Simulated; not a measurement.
# Which method gave which barrier?

Saddle point of C$_{2}$H$_{6}$OSi, singlet (C₂H₆OSi (CC(=O)[SiH3]) → C₂H₆OSi (CC(O)=[SiH2]); bonds formed: H1–O5; bonds broken: H1–Si2), PBE0-D4/def2-TZVP structure:

H1  (-1.025, 1.277, -1.237)
Si2  (0.679, 1.588, -0.480)
C3  (-0.375, -0.034, -0.186)
C4  (-0.272, -1.307, 0.548)
O5  (-1.411, 0.192, -0.866)
H6  (1.006, 2.063, 0.913)
H7  (2.022, 1.074, -0.936)
H8  (-0.112, -1.084, 1.607)
H9  (-1.146, -1.946, 0.419)
H10  (0.634, -1.824, 0.218)
(Å)

Computed with an electronic-structure code (basis: def2-TZVPP, with def2-QZVPP for the basis limit); correlated methods freeze the cores. Extrapolation: Hartree–Fock as exp(−7.88 √X), correlation as X^−2.97. Four methods, as single points on the PBE0-D4 structures, gave these electronic barriers from the start structure: 180.4, 222.9, 244.7, 295.7 kJ/mol.

(1) The methods were, in alphabetical order, HF, MP2, PBE0-D4, SPW92. Which gave which? (A judgement: the text doesn't fix the answer.)

No T1 diagnostic of these runs exceeds 0.018. The restricted Hartree–Fock reference is unstable towards an unrestricted one at one or more of these structures. The start structure is not quite a true minimum (one mode of 27i cm⁻¹).

Results:

(1) Computed: SPW92 180.4; PBE0-D4 222.9; MP2 244.7; HF 295.7 kJ/mol. For comparison, CCSD(T) at an estimated basis limit (MP2 extrapolated from triple and quadruple zeta, plus CCSD(T) − MP2 in triple zeta) gives 240.8 kJ/mol.

For scale, one of the runs: CCSD(T)/def2-TZVPP, 219 basis functions (an equivalent command: `dft run in.yaml --threads 4`). The run took 52 s on 4 CPU threads (shared host), with 3.4 GiB of host memory at its peak.
